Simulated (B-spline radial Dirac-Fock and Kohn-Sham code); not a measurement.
**X-ray form factors of thorium in several charge states**

These are calculated numbers from an atomic code on a B-spline grid; the model is relativistic Hartree-Fock (Dirac-Fock) wave functions, averaged over the configuration.

Configurations: Th⁵⁰⁺ [Kr] 4d4; Th⁵¹⁺ [Kr] 4d3; Th⁵³⁺ [Kr] 4d1; Th⁵⁵⁺ [Ar] 3d10 4s2 4p5. The first column is f₀ of Th⁵⁰⁺, the others are differences from it.

```csv
s (Å⁻¹),Th⁵⁰⁺,Δ Th⁵¹⁺,Δ Th⁵³⁺,Δ Th⁵⁵⁺
0,40.000,-1.000,-3.000,-5.000
0.1,39.865,-0.991,-2.972,-4.955
0.2,39.465,-0.963,-2.891,-4.821
0.3,38.814,-0.918,-2.759,-4.606
0.4,37.932,-0.858,-2.583,-4.318
0.5,36.850,-0.786,-2.371,-3.970
0.7,34.219,-0.618,-1.875,-3.154
0.9,31.219,-0.441,-1.348,-2.284
1.1,28.138,-0.278,-0.862,-1.473
1.4,23.857,-0.096,-0.308,-0.540
```
